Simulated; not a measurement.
The first iterations of a band of C2H7B + H2S (13 atoms, charge 0, multiplicity 1).

Level of theory: RHF/6-31G*.

| Property | Result |
| --- | --- |
| movable images | 5 |
| climbing image | yes |
| spring | 2.0 to 10.0 eV/Å², energy-weighted |
| optimiser | quadratic models (default) |
| start path | through a guess of the saddle point |
| force threshold | 0.05 eV/Å |
| iteration limit | 60 |
| end points | relaxed |

First end point:

```xyz
13
Properties=species:S:1:pos:R:3
B -0.032 -0.443 -0.238
H -0.088 -0.843 0.891
C 1.393 -0.248 -0.892
H 1.733 -1.232 -1.227
H 1.396 0.400 -1.764
H 2.143 0.103 -0.188
C -1.395 -0.249 -1.015
H -1.882 -1.220 -1.125
H -2.089 0.361 -0.439
H -1.294 0.187 -2.004
S -0.074 2.949 1.697
H 1.233 3.085 1.880
H -0.253 2.215 2.787
```

Last end point:

```xyz
13
Properties=species:S:1:pos:R:3
B -0.012 0.904 -0.581
H -0.061 -1.192 3.233
C 1.378 0.181 -0.808
H 1.284 -0.900 -0.737
H 1.711 0.394 -1.826
H 2.171 0.501 -0.139
C -1.364 0.247 -1.080
H -1.580 -0.625 -0.463
H -2.231 0.899 -1.041
H -1.260 -0.122 -2.099
S -0.136 2.526 0.236
H 1.139 2.744 0.537
H -0.249 -0.494 3.130
```

| iteration | highest image above the first end (eV) | largest band force component (eV/Å) |
| --- | --- | --- |
| 1 | 4.749 | 5.244 |
| 2 | 2.752 | 4.125 |
| 3 | 1.987 | 1.671 |

Question: Does the band converge within its limit, and where does its top end?

Answer: The forces met the threshold. It ended after 11 iterations with the highest image 1.728 eV above the first end. Another band between the same ends (5 images) ends at a top of the same energy, where a vibrational analysis finds 1 clearly imaginary mode. The orbitals stay closed-shell, which can raise the energy where a bond breaks towards radicals; this wasn't checked here.

Time of the run: 110 s on 1 thread of Arm Neoverse V1 (shared host), peak memory 0.16 GiB.
